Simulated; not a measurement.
CH$_{6}$BGeNS. The species carries charge 0 and has multiplicity 1. The bonds changed during the relaxation, so this is another structure than the one it started from.

```xyz
11

B    -0.756    1.027    0.057
C    -0.204    0.708   -1.306
N     0.233    0.427   -2.346
Ge    0.465   -0.168    1.264
S     0.696   -2.247    0.430
H    -0.578    2.183    0.341
H    -1.889    0.623    0.136
H     0.818   -0.084   -2.974
H    -0.096   -0.277    2.696
H     1.936    0.289    1.348
H    -0.625   -2.481    0.354
```

(1) List the harmonic frequencies (cm⁻¹, unscaled) at PBE0-D4/def2-TZVP. (Estimate.)

(2) Is this a minimum?

(3) Give the ideal-gas thermochemistry at 298.15 K and 1 bar (rigid rotor, harmonic oscillator; point group C1, symmetry number 1).

## Answers

(1) Computed: 38, 84, 123, 202, 290, 326, 383, 395, 432, 445, 554, 578, 661, 710, 791, 814, 864, 895, 933, 1119, 2118, 2128, 2204, 2511, 2579, 2711, 3799.

(2) Yes, all 27 modes are real.

(3) Zero-point energy 171.6 kJ/mol; H(298) − E = 196.8 kJ/mol; entropy 386.6 J/(mol·K), of which translation 171.1, rotation 117.9, vibration 97.6; G(298) − E = 81.5 kJ/mol. Modes under 100 cm⁻¹ are hindered rotations or soft bends, so the harmonic entropy is rough.

Wall-clock times of runs on this molecule (11 atoms): PBE0-D4/def2-TZVP relaxation, 2.4 min; PBE0-D4/def2-TZVP vibrational analysis, 3.1 min. They ran on 4 threads of Arm Neoverse V2. The hosts were shared with other jobs. The program was a development build.
